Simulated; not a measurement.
`O[SiH2]C[SiH](O)F` → `[CH2]` (triplet) + `O[SiH2][SiH](O)F`  (formal loss of a carbene)

Computed with an electronic-structure code on PBE0-D4/def2-TZVP structures; ΔE is electronic, products minus reactants. CCSD(T)/CBS is the MP2 limit (def2-TZVPP, def2-QZVPP) plus CCSD(T) − MP2 in def2-TZVPP, frozen cores. This one scheme is used for every species. DFT in def2-TZVPP. Triplets are unrestricted, without spin–orbit coupling. Each species was taken in one conformer, which may not be the lowest.

`O[SiH2]C[SiH](O)F`:

Cartesian coordinates in Å:
```
O -0.338 1.734 0.634
Si 0.851 1.159 -0.382
C 0.870 -0.680 -0.120
Si -0.820 -1.451 -0.010
O -1.713 -0.733 1.144
F -1.495 -1.276 -1.452
H -0.508 2.677 0.640
H 2.152 1.791 -0.033
H 0.529 1.504 -1.792
H 1.405 -0.899 0.810
H 1.430 -1.146 -0.938
H -0.804 -2.899 0.277
H -1.558 0.218 1.223
```

`[CH2]` (triplet):

```xyz
3

C     0.211    0.134    0.118
H    -0.375    0.770   -0.527
H     0.165   -0.904    0.409
```

`O[SiH2][SiH](O)F`:

```xyz
10

O     1.167   -1.298   -0.317
Si    1.090    0.251    0.284
Si   -1.222    0.636    0.095
O    -1.768   -0.477   -0.971
F    -1.901    0.434    1.532
H     2.014   -1.745   -0.333
H     1.906    1.189   -0.541
H     1.615    0.318    1.677
H    -1.666    1.965   -0.382
H    -1.235   -1.274   -1.045
```

| species | PBE energy (Eh) |
| --- | --- |
| `O[SiH2]C[SiH](O)F` | -871.31506 |
| `[CH2]` (triplet) | -39.10530 |
| `O[SiH2][SiH](O)F` | -832.01369 |

Work out ΔE.

ΔE = (-39.10530) + (-832.01369) − (-871.31506) = 0.19607 Eh = +123.0 kcal/mol. CCSD(T)/CBS gives +127.4 kcal/mol.

Largest T1 diagnostic among the species: 0.012.

In def2-TZVPP, CCSD(T) changes the Hartree–Fock value by +33.7 kcal/mol (the triples alone add +2.8 kcal/mol) and MP2 changes it by +38.6 kcal/mol. The D4 term adds +3.5 kcal/mol with B3LYP and +1.9 kcal/mol with PBE0; it sums over pairs of atoms, weighted by their polarisabilities, and B3LYP, whose exchange is more repulsive, gets the larger term.

B3LYP here is the variant with VWN-RPA as its local correlation; programs differ in this.

Wall times of runs on species here (3 to 13 atoms): PBE0-D4/def2-TZVPP single point (3 runs), 0.5 to 4.8 s each on 2 to 4 threads, plus one NVIDIA H100 GPU for one of the runs; CCSD(T)/def2-TZVPP single point (3 runs), 1 to 80 s each on 2 to 4 threads, plus one NVIDIA H100 GPU for one of the runs; MP2/def2-QZVPP single point (2 runs), 6 to 14 s each on 2 to 4 threads, plus one NVIDIA H100 GPU for one of the runs; PBE0-D4/def2-TZVP vibrational analysis (2 runs), 1.9 to 84 s each on 2 to 4 threads. The processor was AMD EPYC 7R13 (where recorded). Some hosts and some GPUs were shared, and the program was a development build.
